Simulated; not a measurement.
Geometry optimisation, RKS PBE0-D4/6-31G.

Input:

```yaml
crystal:
  periodic: [false, false, false]
  atoms:
    - { symbol: C, position_ang: [0.10834, 1.73741, -1.61898] }
    - { symbol: C, position_ang: [0.19693, 0.94977, -0.71514] }
    - { symbol: Si, position_ang: [0.30066, -0.26784, 0.66117] }
    - { symbol: S, position_ang: [-1.19832, -1.75482, 0.19827] }
    - { symbol: H, position_ang: [0.02845, 2.41793, -2.41745] }
    - { symbol: H, position_ang: [-0.05793, 0.34846, 1.9349] }
    - { symbol: H, position_ang: [1.60058, -0.931, 0.68445] }
    - { symbol: H, position_ang: [-0.97871, -2.49991, 1.27278] }
basis:
  gaussian: { orbitals: "6-31G" }
hamiltonian:
  xc: pbe0
  dispersion: d4
relax:
  f_tol: 0.02
  max_steps: 50
```

Command:

```bash
$ dft run input.yaml --threads 1 --pin off --max-ram 2048MiB --backend cpu --events-out ev --progress --plain --runs-dir out
```

Q: Where does it end, and by what steps?

A: The forces met the threshold. Limits of this set-up: no polarisation functions. After 5 steps the energy has fallen by 0.151 eV; H8 moved furthest, 0.13 Å.

```tsv
step	energy less start (eV)	largest force component (eV/Å)	accepted
0	0.0000	1.342	yes
1	-0.1341	0.457	yes
2	-0.1450	0.194	yes
3	-0.1503	0.049	yes
4	-0.1505	0.025	yes
5	-0.1506	0.010	yes
```

```xyz
8
Properties=species:S:1:pos:R:3
C 0.115 1.758 -1.637
C 0.190 0.956 -0.724
Si 0.291 -0.262 0.649
S -1.254 -1.819 0.197
H 0.050 2.460 -2.437
H -0.009 0.405 1.959
H 1.657 -0.881 0.694
H -1.040 -2.616 1.299
```

Run time: 10 s on 1 thread of Intel(R) Xeon(R) 6975P-C (Granite Rapids), on a shared host, peak memory 0.16 GiB.
